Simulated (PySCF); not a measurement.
Ionisation energy of Ds⁹⁵⁺ by level of theory

Ds⁹⁵⁺ [Ne] 3s2 3p3 [3p1/2^2 3p3/2^1, M_J = 3/2] → Ds⁹⁶⁺ [Ne] 3s2 3p2 [3p1/2^2, M_J = 0], as a difference of total energies. All numbers are calculated (PySCF 2.14, the two-component X2C-1e Hamiltonian, in an uncontracted even-tempered set (17 s from 46 bohr⁻², ratio 2.4; 15 p from 60 bohr⁻², ratio 2.4; 4 d from 200 bohr⁻², ratio 2.6; 4 f from 300 bohr⁻², ratio 2.6)). Correlated levels: 1s2 frozen; the 44 highest virtual spinors dropped. "Screened" scales the spin-orbit matrix elements by Boettger's factors to mimic the two-electron term; Breit and QED terms are absent.

```json
{"method": "GHF (spin-free)", "ionisation energy (eV)": "16154.1"}
{"method": "GMP2 (spin-free)", "ionisation energy (eV)": "16155.1"}
{"method": "GHF (screened spin-orbit)", "ionisation energy (eV)": "15472.4"}
{"method": "GMP2 (screened spin-orbit)", "ionisation energy (eV)": "15473.4"}
```

Breit and QED terms and the two-electron picture change are absent.

The spin-free rows relax to the high-spin LS determinant and lack the spin-orbit shift.

The labels give the starting determinants; with spin-orbit coupling the two ends relaxed to ⟨J²⟩ = 3.75, ⟨L²⟩ = 2.82, ⟨S²⟩ = 1.60 and ⟨J²⟩ = 0.00, ⟨L²⟩ = 1.44, ⟨S²⟩ = 1.44.

For comparison: 15500 ± 400 eV (theoretical estimate listed by NIST; NIST Atomic Spectra Database, ionization energies).
